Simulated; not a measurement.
Values are calculated unless marked as measured or tabulated.
Neutral mendelevium, 101 electrons, occupied as [Rn] 5f13 7s2. Level of theory: Dirac Kohn-Sham, PBE, spin-unpolarised, spherical densities, point nucleus; open shells fill j = l - 1/2 first (a radial shooting solver on a logarithmic mesh with Libxc functionals).

Normalised radial functions P(r) = r R(r) (large component), r in bohr:

r,6p1/2,5f5/2,5f7/2
0.002908,0.0491,0.0000,0.0000
0.003413,0.0568,0.0000,0.0000
0.004005,0.0658,0.0000,0.0000
0.004738,0.0767,0.0000,0.0000
0.00556,0.0888,0.0000,0.0000
0.006524,0.1024,0.0001,0.0000
0.007656,0.1175,0.0001,0.0001
0.008985,0.1338,0.0002,0.0001
0.01054,0.1508,0.0004,0.0003
0.01237,0.1674,0.0006,0.0005
0.01452,0.1821,0.0011,0.0008
0.01704,0.1928,0.0018,0.0014
0.02016,0.1965,0.0032,0.0026
0.02365,0.1891,0.0054,0.0044
0.02776,0.1674,0.0091,0.0076
0.03257,0.1279,0.0150,0.0128
0.03823,0.0692,0.0244,0.0211
0.04486,-0.0073,0.0390,0.0343
0.05264,-0.0950,0.0610,0.0543
0.06178,-0.1809,0.0929,0.0838
0.0725,-0.2462,0.1375,0.1254
0.08576,-0.2684,0.2002,0.1845
0.1006,-0.2254,0.2748,0.2557
0.1181,-0.1136,0.3600,0.3382
0.1386,0.0510,0.4467,0.4236
0.1626,0.2260,0.5191,0.4971
0.1909,0.3496,0.5560,0.5385
0.224,0.3611,0.5344,0.5251
0.2628,0.2299,0.4351,0.4372
0.3084,-0.0193,0.2509,0.2665
0.3649,-0.3160,-0.0216,0.0079
0.4282,-0.5101,-0.3238,-0.2841
0.5025,-0.5178,-0.6207,-0.5759
0.5897,-0.3080,-0.8621,-0.8187
0.692,0.0635,-1.0096,-0.9737
0.812,0.4787,-1.0496,-1.0256
0.9529,0.8140,-0.9951,-0.9846
1.118,0.9904,-0.8751,-0.8775
1.312,0.9933,-0.7225,-0.7353
1.552,0.8520,-0.5570,-0.5773
1.822,0.6466,-0.4134,-0.4375
2.138,0.4352,-0.2932,-0.3183
2.509,0.2595,-0.1992,-0.2232
2.944,0.1363,-0.1298,-0.1513
3.455,0.0624,-0.0811,-0.0992
4.054,0.0244,-0.0482,-0.0626
4.758,0.0080,-0.0268,-0.0375
5.583,0.0021,-0.0139,-0.0212
6.605,0.0004,-0.0063,-0.0107
7.751,0.0001,-0.0026,-0.0052
9.096,0.0000,-0.0010,-0.0022
10.67,0.0000,-0.0003,-0.0008
12.53,0.0000,-0.0001,-0.0003

6p1/2: eigenvalue -37.419 eV, 4 radial nodes at r = 0.0442, 0.132, 0.305, 0.675 bohr, <r> = 1.38 bohr, 90 % of the charge inside 1.99 bohr. 5f5/2: eigenvalue -6.376 eV, 1 radial node at r = 0.361 bohr, <r> = 1.07 bohr, 90 % of the charge inside 1.73 bohr. 5f7/2: eigenvalue -4.241 eV, 1 radial node at r = 0.367 bohr, <r> = 1.12 bohr, 90 % of the charge inside 1.83 bohr.

Timing: the run behind this needed 0.31 s of wall time on one thread (processor not recorded).
